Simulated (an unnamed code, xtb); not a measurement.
**Two isomers of C5H8ClF**

Structure X is `C=C(F)C[C@H](C)Cl`, a singlet and structure Y is `C=C(Cl)C[C@H](C)F`, a singlet. Both are isolated molecules in the gas phase, relaxed with B3LYP-D3(BJ)/def2-SVP, each in the lowest conformer that the search found.

X (Å):

```xyz
15

C    -1.4287   -4.2917    0.0776
C    -0.8383   -3.1985   -0.4008
C    -1.4157   -1.8291   -0.5653
C    -0.6520   -0.7719    0.2423
C    -0.7225   -0.9711    1.7455
Cl   -1.3227    0.8679   -0.1886
F     0.4519   -3.2536   -0.7998
H    -0.8866   -5.2371    0.1347
H    -2.4659   -4.2525    0.4099
H    -1.3742   -1.5492   -1.6309
H    -2.4732   -1.8351   -0.2637
H     0.3937   -0.7476   -0.0931
H    -1.7678   -0.9591    2.0913
H    -0.2785   -1.9421    2.0167
H    -0.1740   -0.1767    2.2705
```

Y (Å):

```xyz
15

C     1.8581    0.1323    3.1998
C     1.8048   -0.7540    2.2041
C     0.6446   -0.9872    1.2845
C     0.9420   -0.7090   -0.1925
C     1.3298    0.7257   -0.4857
Cl    3.2022   -1.7786    1.8731
F    -0.2135   -1.0225   -0.9042
H     0.9940    0.7691    3.4026
H     2.7433    0.2389    3.8285
H    -0.1929   -0.3448    1.5995
H     0.3103   -2.0349    1.3666
H     1.7332   -1.3953   -0.5387
H     2.2738    0.9800    0.0188
H     0.5479    1.4175   -0.1340
H     1.4612    0.8687   -1.5683
```

Question: Estimate E(Y) − E(X) at the level CCSD(T)/def2-SVP + ΔMP2/def2-TZVPP.

Answer: Too close to call at this level: CCSD(T)/def2-SVP + ΔMP2/def2-TZVPP gives E(Y) − E(X) = +1.52 kJ/mol.

The same difference at several levels:

| level | geometry | E(Y) − E(X) (kJ/mol) | departure from the last row (kJ/mol) | job, with rough time for the two |
| --- | --- | --- | --- | --- |
| GFN2-xTB | GFN2-xTB | −7.96 | −9.48 | optimisation |
| HF/STO-3G | GFN2-xTB | +21.44 | +19.92 | single point, 0.36 s |
| r2SCAN-D4/def2-SVP | GFN2-xTB | +6.25 | +4.73 | single point, 3.7 s |
| B3LYP-D3(BJ)/def2-SVP | B3LYP-D3(BJ)/def2-SVP | +4.09 | +2.57 | optimisation, 36 s |
| HF/def2-SVP | B3LYP-D3(BJ)/def2-SVP | +4.00 | +2.48 | part of the CCSD(T) run |
| MP2/def2-SVP | B3LYP-D3(BJ)/def2-SVP | +2.60 | +1.08 | part of the CCSD(T) run |
| CCSD(T)/def2-SVP | B3LYP-D3(BJ)/def2-SVP | +2.48 | +0.96 | single point |
| CCSD(T)/def2-SVP + ΔMP2/def2-TZVPP | B3LYP-D3(BJ)/def2-SVP | +1.52 |  | single point, 72 s |

As drawn, both hold the same kinds of bond in the same numbers.

The largest departure from CCSD(T)/def2-SVP + ΔMP2/def2-TZVPP is that of HF/STO-3G, 19.92 kJ/mol. The last row adds to CCSD(T) the change of the MP2 difference between the two basis sets, here −0.96 kJ/mol.

With thermal terms from frequencies at re-optimised GFN2-xTB minima (ideal gas, soft modes damped towards free rotors, one conformer each, 298.15 K, 1 atm): the zero-point term adds −0.22 kJ/mol; ΔH is +1.25 and ΔG +1.41 kJ/mol.

The correlated steps freeze 11 core orbitals. Run with the unnamed code, xtb 6.7.1; the last row on 4 threads of Arm Neoverse V1 on a shared host.

Wall-clock times with 15 atoms in the input: unnamed code (10 runs), 0.18 to 26 s each. They ran on 4 threads of Arm Neoverse V1. The machines were shared, and the unnamed code was a development build.
